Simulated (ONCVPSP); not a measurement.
**PBE ONCV dataset for At, non-relativistic all-electron reference.**

The input file (ONCVPSP 4.0.1):

```
# ATOM AND REFERENCE CONFIGURATION
# atsym  z   nc   nv     iexc    psfile
  At 85.00   13    2        4      upf
#
#   n    l    f
    1    0    2.00
    2    0    2.00
    2    1    6.00
    3    0    2.00
    3    1    6.00
    3    2   10.00
    4    0    2.00
    4    1    6.00
    4    2   10.00
    4    3   14.00
    5    0    2.00
    5    1    6.00
    5    2   10.00
    6    0    2.00
    6    1    3.00
#
# PSEUDOPOTENTIAL AND OPTIMIZATION
# lmax
    2
#
#   l,   rc,      ep,       ncon, nbas, qcut
    0    1.65    0.00    4    9    3.50
    1    2.00    0.00    5    9    3.50
    2    2.05    0.06    5    9    4.00
#
# LOCAL POTENTIAL
# lloc, lpopt,  rc(5),   dvloc0
    4    5    1.25    1.00
#
# VANDERBILT-KLEINMAN-BYLANDER PROJECTORs
# l, nproj, debl
    0    2    3.30
    1    2    0.40
    2    2    1.60
#
# MODEL CORE CHARGE
# icmod, fcfact, rcfact
    3    2.75    1.30
#
# LOG DERIVATIVE ANALYSIS
# epsh1, epsh2, depsh
   -3.00    5.00    0.02
#
# OUTPUT GRID
# rlmax, drl
    6.00    0.01
#
# TEST CONFIGURATIONS
# ncnf
    4
# nvcnf
#   n    l    f
    2
    6    0    2.00
    6    1    5.00
#
    2
    6    0    2.00
    6    1    4.00
#
    2
    6    0    2.00
    6    1    2.00
#
    2
    6    0    1.00
    6    1    6.00
#
```

Command:

```bash
oncvpspnr.x < At.dat > At.out
```

Resulting log (shortened: citation, most of the input echo, consistency checks and plot data are left out):

```
[... start of the log left out ...]
 for l=   1

    Fraction of norm inside rc  0.136904
    Optimizing pswf for qcut=   3.50 a_B^-1,  ecut=   6.13 Ha
    Residual kinetic energy error=  1.57D-02 Ha

    Energy error per electron        Cutoff
         Ha          eV             Ha
         0.01000     0.27211       11.53
         0.00100     0.02721       63.25
         0.00010     0.00272       80.71
         0.00001     0.00027       88.81

WARNING wellstate: moderately localized bound state found for n= 6 l=  2
WARNING scattering state with energy  0.05000000
WARNING will be used for the first projector

   Wellstate for l =  2  n =  7
     eigenvalue =   0.0500
     asymptotic potential =   0.5500
     half-point radius =  6.7649

   Wellstate for l =  2  n =  8
     eigenvalue =   1.6500
     asymptotic potential =   2.1500
     half-point radius =  4.3486

Calculating optimized projector #   1

 for l=   2

    Fraction of norm inside rc  0.072012
    Optimizing pswf for qcut=   4.01 a_B^-1,  ecut=   8.03 Ha
    Residual kinetic energy error=  1.83D-02 Ha
 ERROR pspot:  first pseudo wave function has node,          program will stop
 ERROR pspot: try changing psp parameters for this l
```

oncvpspnr.x prints “scalar-relativistic version” in its banner although the run is non-relativistic.

The run stopped because the optimised pseudo-wave of the first projector has a node, so the radial equation cannot be inverted for a potential.

The run took about 1.9 s on one core of a shared server CPU.
